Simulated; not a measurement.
All-electron atom: Nd4+ in [Kr] 4d10 4f2.25 5s1.75 5p6 (fractional occupations, a model configuration).

Method: Dirac Kohn-Sham, PBEsol, spin-unpolarised, spherical densities, point nucleus; open shells are shared between the two j in proportion to 2j + 1; computed with a radial shooting solver on a logarithmic mesh with Libxc functionals.

Energy parts (eV):
total: -261859.03
kinetic: 282420.19
electron-nucleus: -637195.33
Hartree: 98843.82
exchange-correlation: -5927.71

Orbitals (lengths in bohr, moments of r in powers of bohr):
orbital      occ.  eigenvalue (eV)      <r^2>      <r>
1s1/2           2        -43393.58  0.0007602  0.02363
2s1/2           2        -7058.309    0.01198   0.1005
2p1/2           2        -6680.534   0.008755  0.08424
2p3/2           4        -6160.895    0.01001  0.09066
3s1/2           2        -1572.204    0.08104   0.2661
3p1/2           2        -1410.914    0.07605   0.2558
3p3/2           4        -1307.227    0.08341   0.2682
3d3/2           4        -1026.185    0.06766   0.2395
3d5/2           6        -1003.776    0.06974   0.2434
4s1/2           2        -352.8369     0.4135   0.6053
4p1/2           2        -291.8386     0.4385   0.6209
4p3/2           4        -269.0332     0.4782   0.6486
4d3/2           4        -168.5778     0.5572   0.6935
4d5/2           6        -164.4999     0.5727   0.7031
4f5/2    0.964286         -49.1122      1.025   0.9053
4f7/2     1.28571         -48.6045      1.041   0.9126
5s1/2        1.75         -82.6495      2.196    1.401
5p1/2           2         -64.9277      2.649    1.536
5p3/2           4         -61.1673      2.885    1.603
5d3/2           0         -36.2980      4.721    2.041
5d5/2           0         -35.8292      4.834    2.065
6s1/2           0         -30.0713      10.02    3.004

The highest occupied level is 4f7/2 at -48.605 eV. The density falls to 0.001 e/bohr^3 at r = 3.23 bohr. Summed over all electrons, <r^2> = 33.71 bohr^2, which gives a Langevin (diamagnetic) susceptibility term of -26.7 x 10^-6 cm^3/mol.

Cost: the run behind this took 0.23 s (wall time) on one thread (processor not recorded).
